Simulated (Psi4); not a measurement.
H5OSi2, charge +1, singlet, at a GFN2-xTB geometry (a state made from the parent by changing its charge); PBE0/6-31G*, TDA run with Psi4 1.11.

Here is a job for Psi4.
```
memory 2 GB

molecule mol {
1 1
Si    1.597678   -0.386056    0.260282
O     0.112438   -0.027969    0.013709
Si   -1.586412    0.383590   -0.257156
H     2.040172   -1.680792   -0.216181
H     2.398993    0.608740    0.944059
H    -1.453845    1.777831   -0.653348
H    -1.930805   -0.568374   -1.302737
H    -2.111738    0.120880    1.074765
symmetry c1
}

set {
  basis 6-31g*
  reference rks
  puream true
  save_jk true
  tdscf_states [5]
  tdscf_tda true
  d_convergence 1e-8
}

energy('td-pbe0')
print_variables()
```

Output, abridged:

```
   => Loading Basis Set <=

    Name: 6-31G*
    Role: ORBITAL
    Keyword: BASIS

         ---------------------------------------------------------
                                   SCF
               by Justin Turney, Rob Parrish, Andy Simmonett
                          and Daniel G. A. Smith
                              RKS Reference
         ---------------------------------------------------------

  ==> Geometry <==

    Molecular point group: c1
    Full point group: C1

    Geometry (in Angstrom), charge = 1, multiplicity = 1:

       Center              X                  Y                   Z               Mass
    ------------   -----------------  -----------------  -----------------  -----------------
         SI           1.584063801436    -0.382730194215     0.258306527460    27.976926534650
         O            0.098823801436    -0.024643194215     0.011733527460    15.994914619570
         SI          -1.600026198564     0.386915805785    -0.259131472540    27.976926534650
         H            2.026557801436    -1.677466194215    -0.218156472540     1.007825032230
         H            2.385378801436     0.612065805785     0.942083527460     1.007825032230
         H           -1.467459198564     1.781156805785    -0.655323472540     1.007825032230
         H           -1.944419198564    -0.565048194215    -1.304712472540     1.007825032230
         H           -2.125352198564     0.124205805785     1.072789527460     1.007825032230

  Running in c1 symmetry.

  Rotational constants: A =      1.75742  B =      0.09421  C =      0.09246 [cm^-1]
  Rotational constants: A =  52686.25916  B =   2824.21970  C =   2771.88621 [MHz]
  Nuclear repulsion =  147.875747044936162

  Charge       = 1
  Multiplicity = 1
  Electrons    = 40
  Nalpha       = 20
  Nbeta        = 20

  ==> Algorithm <==

  SCF Algorithm Type is DF.
  DIIS enabled.
  MOM disabled.
  Fractional occupation disabled.
  Guess Type is SAD.
  Energy threshold   = 1.00e-06
  Density threshold  = 1.00e-08
  Integral threshold = 1.00e-12

  ==> Primary Basis <==

  Basis Set: 6-31G*
    Blend: 6-31G*
    Number of shells: 32
    Number of basis functions: 60
    Number of Cartesian functions: 63
    Spherical Harmonics?: true
    Max angular momentum: 2

  ==> DFT Potential <==

   => LibXC <=

    Version 7.1.2
    S. Lehtola, C. Steigemann, M. J. T. Oliveira, and M. A. L. Marques,  SoftwareX 7, 1–5 (2018) (10.1016/j.softx.2017.11.002)

   => Composite Functional: PBE0 <=

[...]
  @DF-RKS Final Energy:  -656.58633994129980
    Total Energy =                       -656.5863399412997978
[...]
     2        A->A (1 A)       0.20527         5.58563        -656.38107       0.0953          0.0214          0.0000          0.0000
     3        A->A (1 A)       0.23225         6.31991        -656.35409       0.0009          0.0003          0.0000          0.0000
     4        A->A (1 A)       0.27248         7.41444        -656.31386       0.0023          0.0128          0.0000          0.0000
     5        A->A (1 A)       0.28252         7.68766        -656.30382       0.0000          0.0020         -0.0000         -0.0001

Contributing excitations
Only contributions with abs(coeff) > 1.00e-01 will be printed:

Excited State    1 (1 A):   0.17517 au   260.11 nm f = 0.0008
  Sums of squares: Xssq =  1.000000e+00
     18a  ->  21a     0.264769 ( 7.010%)
     20a  ->  21a     0.961837 (92.513%)

Excited State    2 (1 A):   0.20527 au   221.97 nm f = 0.0953
  Sums of squares: Xssq =  1.000000e+00
     19a  ->  21a     0.993179 (98.640%)

Excited State    3 (1 A):   0.23225 au   196.18 nm f = 0.0009
  Sums of squares: Xssq =  1.000000e+00
     18a  ->  21a    -0.963266 (92.788%)
     20a  ->  21a     0.262899 ( 6.912%)

Excited State    4 (1 A):   0.27248 au   167.22 nm f = 0.0023
  Sums of squares: Xssq =  1.000000e+00
     20a  ->  22a     0.976426 (95.341%)
     20a  ->  23a    -0.157314 ( 2.475%)

Excited State    5 (1 A):   0.28252 au   161.28 nm f = 0.0000
  Sums of squares: Xssq =  1.000000e+00
     16a  ->  21a    -0.181606 ( 3.298%)
     19a  ->  22a     0.962057 (92.555%)
     19a  ->  23a    -0.119261 ( 1.422%)
     19a  ->  24a    -0.128235 ( 1.644%)

******************************************************************************************
**********                               WARNING                                **********
**********       The names of excited state variables changed between 1.5       **********
**********     and 1.6. For a quick solution, remove the symmetry specifier     **********
**********   from the variable name. For full details, see 'Notes on Psivars'   **********
**********                        in the documentation.                         **********
******************************************************************************************

  Variable Map:
  ----------------------------------------------------------------------------
[...]
  Array Variable Map:
  ----------------------------------------------------------------------------
[...]
[...]
```
